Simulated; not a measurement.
The numbers below are computed, except where a source is named.
Pu13+, 81 electrons, occupied as [Hg] 6p1.

Level of theory: scalar-relativistic Kohn-Sham, exchange-only B88, spin-polarised, spherical densities, point nucleus; open shells are filled with parallel spins first (spin-orbit coupling, left out, can overturn this in heavy ions) (a radial shooting solver on a logarithmic mesh with Libxc functionals).

Energy parts (eV):
total: -803401.58
kinetic: 955786.47
electron-nucleus: -2025736.37
Hartree: 279584.45
exchange: -13036.13

Orbitals (lengths in bohr, moments of r in powers of bohr; r(90%) holds 90 % of the orbital's charge):
| orbital | occ. | eigenvalue (eV) | <r> | r(90%) | <r^2> |
|---|---|---|---|---|---|
| 1s up | 1 | -122644.0 | 0.01320 | 0.0245 | 0.0002455 |
| 1s down | 1 | -122643.9 | 0.01320 | 0.0245 | 0.0002455 |
| 2s up | 1 | -23301.13 | 0.05542 | 0.0867 | 0.003660 |
| 2s down | 1 | -23301.10 | 0.05542 | 0.0867 | 0.003660 |
| 2p up | 3 | -19230.21 | 0.05199 | 0.0851 | 0.003316 |
| 2p down | 3 | -19230.16 | 0.05199 | 0.0851 | 0.003316 |
| 3s up | 1 | -6090.294 | 0.1430 | 0.210 | 0.02345 |
| 3s down | 1 | -6090.245 | 0.1430 | 0.210 | 0.02345 |
| 3p up | 3 | -4967.042 | 0.1479 | 0.221 | 0.02539 |
| 3p down | 3 | -4966.987 | 0.1479 | 0.221 | 0.02539 |
| 3d up | 5 | -4029.418 | 0.1347 | 0.208 | 0.02118 |
| 3d down | 5 | -4029.366 | 0.1347 | 0.208 | 0.02118 |
| 4s up | 1 | -1734.328 | 0.3089 | 0.442 | 0.1076 |
| 4s down | 1 | -1734.247 | 0.3089 | 0.442 | 0.1076 |
| 4p up | 3 | -1367.672 | 0.3338 | 0.482 | 0.1264 |
| 4p down | 3 | -1367.587 | 0.3338 | 0.482 | 0.1264 |
| 4d up | 5 | -1011.505 | 0.3457 | 0.511 | 0.1374 |
| 4d down | 5 | -1011.412 | 0.3457 | 0.511 | 0.1374 |
| 4f up | 7 | -638.4641 | 0.3393 | 0.524 | 0.1344 |
| 4f down | 7 | -638.3696 | 0.3393 | 0.524 | 0.1343 |
| 5s up | 1 | -554.2063 | 0.6333 | 0.891 | 0.4477 |
| 5s down | 1 | -553.9936 | 0.6333 | 0.891 | 0.4475 |
| 5p up | 3 | -437.5260 | 0.7089 | 1.00 | 0.5625 |
| 5p down | 3 | -437.2901 | 0.7085 | 1.00 | 0.5617 |
| 5d up | 5 | -316.5765 | 0.8076 | 1.16 | 0.7354 |
| 5d down | 5 | -316.2018 | 0.8061 | 1.16 | 0.7323 |
| 6s up | 1 | -236.8553 | 1.232 | 1.71 | 1.679 |
| 6s down | 1 | -235.2707 | 1.228 | 1.70 | 1.670 |
| 5f up | 0 | -199.6968 | 0.9973 | 1.47 | 1.135 |
| 5f down | 0 | -198.8685 | 0.9917 | 1.46 | 1.122 |
| 6p up | 1 | -198.2313 | 1.388 | 1.93 | 2.134 |
| 6p down | 0 | -196.3789 | 1.386 | 1.93 | 2.131 |
| 7s up | 0 | -132.8639 | 2.082 | 2.85 | 4.798 |
| 7s down | 0 | -131.7132 | 2.091 | 2.86 | 4.839 |

The highest occupied level is 6p up at -198.23 eV. The configuration is held as typed, so some empty levels lie below it. The density falls to 0.001 e/bohr^3 at r = 2.46 bohr. Spin moment in Bohr magnetons: 1.

The run behind this took 0.26 s (wall time) on one thread (processor not recorded).
